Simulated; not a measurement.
`NBS` + `CBC` → `CB(C)BN` + H₂S  (formal exchange of groups at a B–S bond)

Computed with an electronic-structure code on PBE0-D4/def2-TZVP structures; ΔE is electronic, products minus reactants. CBS: MP2 limit from def2 TZ/QZ plus the TZ coupled-cluster correction, frozen cores. This one scheme is used for every species. DFT in def2-TZVPP. B3LYP here is the variant with VWN-RPA as its local correlation; programs differ in this. One conformer a species, not always the lowest.

| level | ΔE (kcal/mol) | difference from CCSD(T)/CBS |
| --- | --- | --- |
| r2SCAN-D4 | 23.4 | 1.0 |
| PBE0-D4 | 22.4 | 0.0 |
| ωB97X-V | 22.4 | 0.0 |
| r2SCAN | 23.7 | 1.3 |
| B3LYP | 23.0 | 0.6 |
| SCS-MP2/def2-TZVPP | 23.6 | 1.2 |
| CCSD/def2-TZVPP | 22.2 | -0.2 |
| CCSD(T)/def2-TZVPP | 22.2 | -0.2 |
| HF/def2-QZVPP | 24.4 | 2.0 |
| CCSD/CBS(def2) | 22.3 | -0.1 |
| CCSD(T)/CBS | 22.4 | 0 |

Largest T1 diagnostic among the species: 0.012.

CCSD(T)/CBS has its own doubt, a few kJ/mol and more with outer-core shells, so smaller differences from it don't rank the levels.

Wall-clock times of runs on species here (3 to 14 atoms): PBE0-D4/def2-TZVPP single point (4 runs), 0.25 to 3 s each on 2 to 4 threads; PBE0-D4/def2-TZVP vibrational analysis (3 runs), 2.9 to 88 s each on 2 threads. The processor was Arm Neoverse V2 (where recorded). Some hosts were shared with other jobs. The program was a development build.
